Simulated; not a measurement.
Species: the nobelium ion No9+. Configuration: [Rn] 5f7 (the NIST ground configuration).

All-electron calculation, non-relativistic Kohn-Sham, LDA (Slater exchange, Perdew-Wang correlation), spin-unpolarised, spherical densities, point nucleus; relativity is left out, which matters for an element this heavy. Program: a radial shooting solver on a logarithmic mesh with Libxc functionals.

Energy parts (eV):
| part | energy |
|---|---|
| total | -891387.69 |
| kinetic | 891175.64 |
| electron-nucleus | -2100742.83 |
| Hartree | 331726.35 |
| exchange-correlation | -13546.86 |

Orbitals (lengths in bohr, moments of r in powers of bohr; r(max) is where P^2 peaks; r(90%) holds 90 % of the orbital's charge):
orbital	occ.	eigenvalue (eV)	<r^2>	r(max)	r(90%)
1s	2	-124562.7	0.0002933	0.009845	0.0263
2s	2	-22197.69	0.004469	0.05311	0.0945
2p	6	-21561.02	0.003271	0.04104	0.0838
3s	2	-5906.331	0.02650	0.1426	0.222
3p	6	-5586.737	0.02404	0.1333	0.214
3d	10	-4987.562	0.01800	0.1034	0.191
4s	2	-1687.267	0.1148	0.3069	0.454
4p	6	-1534.153	0.1139	0.3026	0.455
4d	10	-1246.669	0.1101	0.2887	0.455
4f	14	-844.0400	0.09723	0.2395	0.442
5s	2	-493.4626	0.4495	0.6109	0.891
5p	6	-429.3873	0.4782	0.6235	0.923
5d	10	-314.2477	0.5531	0.6521	1.01
5f	7	-171.6644	0.7872	0.7206	1.24
6s	2	-171.8841	1.800	1.219	1.77
6p	6	-149.4714	2.043	1.289	1.90

The highest occupied level is 6p at -149.47 eV. For comparison, the ionisation energy in NIST's Atomic Spectra Database is 170 eV (theoretical). In exact Kohn-Sham theory the highest level is minus the ionisation energy, but local and semilocal functionals leave it too shallow, through self-interaction and a potential that decays too fast; potentials with the right tail come closer.

Beside tabulated values, note that spin-unpolarised runs miss the spin-polarisation part of the exchange energy of open shells.

Cost: the calculation behind this took 0.12 s on one thread (processor not recorded).
